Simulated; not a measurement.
No3+, 99 electrons, occupied as [Rn] 5f11 6f2 (not the ground configuration). All-electron calculation, scalar-relativistic Kohn-Sham, MS2 meta-GGA, spin-unpolarised, spherical densities, finite nucleus; meta-GGA in the generalised Kohn-Sham scheme; Fermi nuclear charge, rms radius 5.9 fm (estimated from 0.836 A^(1/3) + 0.57 fm). Program: a radial shooting solver on a logarithmic mesh with Libxc functionals.

Local quantities along the radius. ELF = 1/(1 + alpha^2) is the electron localisation function; alpha = (tau - tau_W)/tau_unif compares the Pauli kinetic energy density with that of the uniform gas; s = |grad rho|/(2 (3 pi^2)^(1/3) rho^(4/3)) is the reduced gradient. tau is taken from the large components.

r (bohr)    ELF    alpha       s
0.001292  0.999  0.02314  0.8558
0.00178   0.999  0.03024  0.7696
0.002451  0.998  0.04228  0.7162
0.003403  0.996  0.06531  0.6931
0.004686  0.988   0.1119  0.7003
0.006453  0.954   0.2190  0.7331
0.008958  0.805   0.4928  0.7678
0.01234   0.476    1.049  0.7112
0.01699   0.337    1.402  0.4700
0.0234    0.533   0.9351  0.2879
0.03248   0.742   0.5892  0.3394
0.04473   0.644   0.7438  0.4638
0.06159   0.356    1.345  0.3777
0.0855    0.553   0.8992  0.1973
0.1177    0.683   0.6809  0.3584
0.1622    0.342    1.387  0.3712
0.2233    0.579   0.8530  0.1652
0.31      0.664   0.7112  0.4291
0.4269    0.293    1.553  0.4353
0.5879    0.613   0.7947  0.2663
0.8161    0.521   0.9580  0.4624
1.124     0.472    1.058  0.5258
1.548     0.528   0.9449  0.8397
2.131     0.124    2.657   1.592
2.959     0.013    8.834  0.8719
4.075     0.023    6.514  0.9627
5.611     0.010    9.878   2.397
7.79      0.001    36.58   7.700
10.73     0.000    403.4   39.03

On this mesh the ELF has minima near r = 0.017, 0.062, 0.16, 0.43, 0.96 bohr, which separate the shells, and maxima near 0.032 (0.74), 0.12 (0.68), 0.26 (0.71), 0.69 (0.62), 1.3 (0.53).

Time and hardware: the calculation behind this needed 0.18 s of wall time on one thread of AMD EPYC 7R43. The host was shared with other jobs, which can slow a run.
